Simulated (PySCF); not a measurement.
A PySCF script (with the pyscf-properties extension) for the NMR shieldings of SMILES BN(BF)B(C)C, C$_{2}$H$_{9}$B$_{3}$FN, on a GFN2-xTB geometry:

```python
import basis_set_exchange as bse
import numpy as np
from pyscf import gto, dft
from pyscf.prop import nmr

atoms = """
B     1.711841    1.045204   -0.600017
N     0.960919   -0.001681   -0.006547
B     1.617617   -1.105746    0.600452
F     0.895808   -2.048958    1.195953
B    -0.506217    0.035506   -0.034359
C    -1.308100   -1.178942   -0.644642
C    -1.260252    1.274590    0.586879
H     1.157007    1.938482   -1.112629
H     2.879570    0.983126   -0.593873
H     2.781033   -1.227441    0.646928
H    -0.673408   -1.977394   -1.020545
H    -1.951024   -0.849508   -1.460178
H    -1.972642   -1.611173    0.102195
H    -0.711692    2.206184    0.473062
H    -1.363377    1.112108    1.660978
H    -2.264683    1.414588    0.194933
"""
names = dict.fromkeys(["B", "N", "F", "C", "H"], "pcSseg-1")
basis = {el: gto.basis.parse(bse.get_basis(n, elements=[el], fmt="nwchem")) for el, n in names.items()}
mol = gto.M(atom=atoms, basis=basis, charge=0, verbose=0)
mf = dft.RKS(mol, xc="PBE0")
mf.grids.level = 2
mf.grids.alignment = dft.numint.BLKSIZE   # the property module wants whole blocks of grid points
mf.conv_tol = 1e-9
mf.kernel()

calc = nmr.RKS(mf)   # GIAO
C = mf.mo_coeff
Co = C[:, mf.mo_occ > 0]
resp = mf.gen_response(singlet=True, hermi=2)
def vind(x):   # induced exchange potential for any number of trial vectors
    d = np.einsum("pi,xij,qj->xpq", C, 2 * x.reshape(-1, C.shape[1], Co.shape[1]), Co, optimize=True)
    return np.einsum("xpq,pi,qj->xij", resp(d - d.transpose(0, 2, 1)), C, Co, optimize=True).ravel()
mo1, _ = nmr.rhf.solve_mo1(calc, with_cphf=vind)
sigma = calc.kernel(mo1)
for i, s in enumerate(sigma):   # ppm
    w = np.linalg.eigvalsh((s + s.T) / 2)
    print("%2d %-2s iso %8.1f  s11 %8.1f  s22 %8.1f  s33 %8.1f" % (i, mol.atom_pure_symbol(i), w.mean(), *w))
```

Problem. What are the results?

Solution. 
```
 0 B  iso     50.6  s11      1.5  s22     25.4  s33    124.9
 1 N  iso     40.3  s11    -57.5  s22    -27.8  s33    206.1
 2 B  iso     66.2  s11     43.3  s22     72.3  s33     83.0
 3 F  iso    233.6  s11     65.9  s22    199.1  s33    435.8
 4 B  iso     25.5  s11    -48.4  s22     18.7  s33    106.3
 5 C  iso    170.9  s11    151.9  s22    172.5  s33    188.4
 6 C  iso    171.3  s11    153.4  s22    171.0  s33    189.4
 7 H  iso     26.1  s11     22.7  s22     26.8  s33     28.9
 8 H  iso     26.1  s11     23.8  s22     26.9  s33     27.4
 9 H  iso     26.9  s11     24.3  s22     26.6  s33     29.7
10 H  iso     30.9  s11     26.9  s22     30.4  s33     35.3
11 H  iso     30.8  s11     27.0  s22     29.0  s33     36.3
12 H  iso     30.4  s11     27.3  s22     28.8  s33     35.0
13 H  iso     30.8  s11     26.9  s22     29.5  s33     36.1
14 H  iso     31.1  s11     28.3  s22     28.5  s33     36.4
15 H  iso     30.5  s11     26.8  s22     29.5  s33     35.1
```

These numbers come from an equivalent density-fitted implementation of the same equations, which agrees with the script to about 0.01 ppm for H and up to a few tenths of a ppm for heavy atoms, so last digits may differ.

Size and cost of the density-fitted run: 164 basis functions, 68 s wall time on 1 thread of an Intel Xeon, shared host; peak memory 0.74 GiB.
